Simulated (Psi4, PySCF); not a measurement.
Two rigid molecules brought together: C3H6O ··· H6B3N3 (SMILES CC(C)=O and B1NBNBN1). Monomers: optimised at B3LYP-D3(BJ) (def2-TZVP), held rigid. Orientation: lowest of the rigid-body minima from ten starts at GFN2-xTB. Only R, the distance of the centres of mass, is varied, so the lowest point isn't the relaxed dimer.

Computed with: RKS-B3LYP/6-311+G** = PySCF 2.14.0 with restricted B3LYP/6-311+G**, spherical d, no counterpoise correction; SAPT0/jun-cc-pVDZ, frozen core (Psi4).

Interaction energies in kJ/mol:

```tsv
R / Å	RKS-B3LYP/6-311+G**
3.20	60.33
3.40	31.84
3.59	16.61
3.77	8.51
3.98	3.54
4.16	1.39
4.51	-0.27
4.79	-0.64
5.29	-0.71
6.01	-0.59
6.99	-0.43
8.25	-0.24
```

Task: Estimate the SAPT0/jun-cc-pVDZ values at these points.

Result: 3.20: 35.20; 3.40: 11.91; 3.59: 0.56; 3.77: -4.65; 3.98: -7.04; 4.16: -7.43; 4.51: -6.45; 4.79: -5.25; 5.29: -3.41; 6.01: -1.83; 6.99: -0.88; 8.25: -0.40 (kJ/mol).
